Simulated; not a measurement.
An input meant for the cluster Cu2Cl2 (charge 0, singlet; atoms displaced at random, 0.08 Å in each coordinate).

```yaml
crystal:
  periodic: [false, false, false]
  atoms:
    - {symbol: Cu, position_ang: [-1.809803, -1.473186, -0.719317]}
    - {symbol: Cu, position_ang: [1.820946, 1.481951, 0.565313]}
    - {symbol: Cl, position_ang: [-0.663880, 2.325229, -3.570276]}
    - {symbol: Cl, position_ang: [0.379041, -2.718818, 3.167533]}
basis:
  gaussian: {orbitals: aug-cc-pVDZ, final_grid: {core_spheres: 8, valence_spheres: 7, degree: 23}}
hamiltonian: {xc: {name: HF}}
correlation: {method: mp2}
scf: {omitted_lower_state_checks: [starts]}
```

```sh
$ dft run in.yaml --threads 4 --pin off --events-out ev --progress --plain --max-ram 4787MiB
```

It prints (some lines left out):

```
Functional definition: HF
1814 factors; integrals over basis functions are off by at most 3.1e-4 eV
mean field evaluation 1: about -114194.6158 eV, gradient 8.6e1 eV
mean field evaluation 2: about -114194.6160 eV, gradient 8.6e1 eV
mean field evaluation 4: about -114202.0712 eV, gradient 5.4e0 eV
mean field evaluation 8: about -114202.1761 eV, gradient 3.2e-1 eV
mean field evaluation 16: about -114202.1772 eV, gradient 1.9e-6 eV
mean field -114202.17716393 eV, -4196.8526017585 hartree, gradient 1.9e-6 eV, S^2 0.000000; 0 other end points of the search recorded, 0 dependent functions left out
20 core orbitals not correlated: weight in the atoms' cores, before any rotation towards them, 1.000 or more for the frozen orbitals, at most 0.000 for the correlated occupied ones
reference -114202.17716393 eV, -4196.8526017585 hartree; 26, 26 occupied and 126, 126 virtual orbitals, 1814 factors
second order -44.20788884 eV of doubles, -0.00000000 eV of singles
Total energy: -114246.38505276 eV, -4198.4772117080 hartree
Checks for a lower state left out: starts
```

In this input the geometry is stretched to more than twice its size. The calculation finished and met its thresholds. The result belongs to that input, not to the species as meant.

Correlated methods freeze 20 core orbitals.

Run time: the calculation behind this (4 atoms in its input) took 4.1 s (wall time) on 4 threads of Arm Neoverse V2. The host was shared, so the time is rough. The program was a development build.
